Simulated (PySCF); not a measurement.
Species: C4H9NO2.
Atom-mapped SMILES: `[CH3:1][CH2:2][CH2:3][CH2:4][N+:5](=[O:6])[O-:7]` (hydrogens: H8, H9, H10 on C1; H11, H12 on C2; H13, H14 on C3; H15, H16 on C4)

Torsions of this conformer, `[CH3:1][CH2:2][CH2:3][CH2:4][N+:5](=[O:6])[O-:7]`: C1–C2–C3–C4 57°, C2–C3–C4–N5 57°, C3–C4–N5–O6 -119°.

The closed-shell ground state was solved at several levels (PySCF, density fitting, gas phase, non-relativistic). One conformer (not necessarily the lowest) at the PBE0-D3(BJ)/def2-SVP geometry, without solvent, vibrations or thermal averaging.

```json
{"level": "B97-D/pcSseg-1", "basis functions": "164", "total energy (Eh)": "-362.6826", "HOMO (eV)": "-6.74", "LUMO (eV)": "-2.75", "gap (eV)": "3.99", "dipole (D)": "3.44"}
{"level": "OPBE/pcSseg-1", "basis functions": "164", "total energy (Eh)": "-362.7695", "HOMO (eV)": "-6.60", "LUMO (eV)": "-2.62", "gap (eV)": "3.98", "dipole (D)": "3.37"}
{"level": "HF/pcSseg-1", "basis functions": "164", "total energy (Eh)": "-360.7141", "HOMO (eV)": "-12.33", "LUMO (eV)": "2.61", "gap (eV)": "14.94", "dipole (D)": "4.25"}
{"level": "BLYP/pcSseg-1", "basis functions": "164", "total energy (Eh)": "-362.8073", "HOMO (eV)": "-6.57", "LUMO (eV)": "-2.65", "gap (eV)": "3.92", "dipole (D)": "3.39"}
{"level": "wB97X-D/pcSseg-1", "basis functions": "164", "total energy (Eh)": "-362.7990", "HOMO (eV)": "-10.55", "LUMO (eV)": "0.13", "gap (eV)": "10.68", "dipole (D)": "3.73"}
```

Task: What might B97-2/pcSseg-1 (164 basis functions) give for the same quantities?

Result: Total energy -362.7932 Eh, HOMO -8.25 eV, LUMO -1.81 eV, gap 6.44 eV, dipole 3.63 D.

Task: Over all these levels, which gives the widest orbital gap and which the narrowest?

Result: HF/pcSseg-1 (Hartree–Fock, all exact exchange) has the widest, 14.94 eV, and BLYP/pcSseg-1 (GGA) the narrowest, 3.92 eV. From the narrowest to the widest the HOMO moves by -5.76 eV and the LUMO by +5.26 eV.

Task: In the pcSseg-1 basis, how does the gap go with the fixed share of exact exchange?

Result: BLYP (0 %) 3.92 eV; OPBE (0 %) 3.98 eV; B97-D (0 %) 3.99 eV; B97-2 (21 %) 6.44 eV; HF (100 %) 14.94 eV. Each rise in the share widens the gap here.

Task: How far do the dipole and the HOMO energy spread over the levels?

Result: The dipole runs from 3.37 to 4.25 D (mean 3.64 D) and the HOMO from -12.33 to -6.57 eV.

The pairwise dispersion term of B97-D and wB97X-D wasn't added to the energies; at a given geometry it leaves orbitals and properties as they are.

Wall-clock times with 16 atoms in the input: HF/pcSseg-1 NMR shielding, 18 s; B97-2/pcSseg-1 NMR shielding, 29 s; wB97X-D/pcSseg-1 NMR shielding, 35 s; B97-D/pcSseg-1 NMR shielding, 47 s; OPBE/pcSseg-1 NMR shielding, 49 s; BLYP/pcSseg-1 NMR shielding, 50 s. They ran on one thread (processor not recorded). Each time covers all that its run computed.
